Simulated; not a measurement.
`[NH2][Y]([OH])[OH]`. The species carries charge 0 and has multiplicity 1. Y: def2 effective core potential.

```xyz
8

N     1.4256   -0.9517   -0.4872
Y    -0.2974    0.1965    0.0993
O    -1.6152   -0.7146    1.3470
O    -0.4318    2.0794   -0.6489
H     2.1764   -0.6524   -1.0979
H     1.6491   -1.8993   -0.2072
H    -2.3014   -1.0296    1.9270
H    -0.6053    2.9717   -0.9321
```

Problem. What are the harmonic wavenumbers in cm⁻¹ at PBE0-D4/def2-TZVP (finite differences of forces, unscaled)? (Best estimate.)

Solution. The calculation gave: 59, 124, 130, 264, 320, 357, 416, 417, 425, 529, 560, 609, 621, 1553, 3535, 3620, 4002, 4002.

Problem. Is this a minimum?

Solution. Yes, all 18 modes are real.

Problem. Give the ideal-gas thermochemistry at 298.15 K and 1 bar (rigid rotor, harmonic oscillator; point group C2v, symmetry number 2).

Solution. Zero-point energy 128.9 kJ/mol; H(298) − E = 151.8 kJ/mol; entropy 355.7 J/(mol·K), of which translation 170.4, rotation 104.9, vibration 80.4; G(298) − E = 45.8 kJ/mol. Modes under 100 cm⁻¹ are hindered rotations or soft bends, so the harmonic entropy is rough.

Problem. And at 400, 500, 600, 800 and 1000 K?

Solution. 
```json
{"T (K)": "400", "H − E (kJ/mol)": "164.1", "S (J/mol/K)": "391.0", "G − E (kJ/mol)": "7.7"}
{"T (K)": "500", "H − E (kJ/mol)": "177.0", "S (J/mol/K)": "419.8", "G − E (kJ/mol)": "-32.9"}
{"T (K)": "600", "H − E (kJ/mol)": "190.4", "S (J/mol/K)": "444.2", "G − E (kJ/mol)": "-76.1"}
{"T (K)": "800", "H − E (kJ/mol)": "218.4", "S (J/mol/K)": "484.4", "G − E (kJ/mol)": "-169.1"}
{"T (K)": "1000", "H − E (kJ/mol)": "247.5", "S (J/mol/K)": "516.9", "G − E (kJ/mol)": "-269.4"}
```

Wall-clock times of runs on this molecule (8 atoms): PBE0-D4/def2-TZVP relaxation, 29 s; PBE0-D4/def2-TZVP vibrational analysis, 69 s. They ran on 4 threads (processor not recorded). The program was a development build.
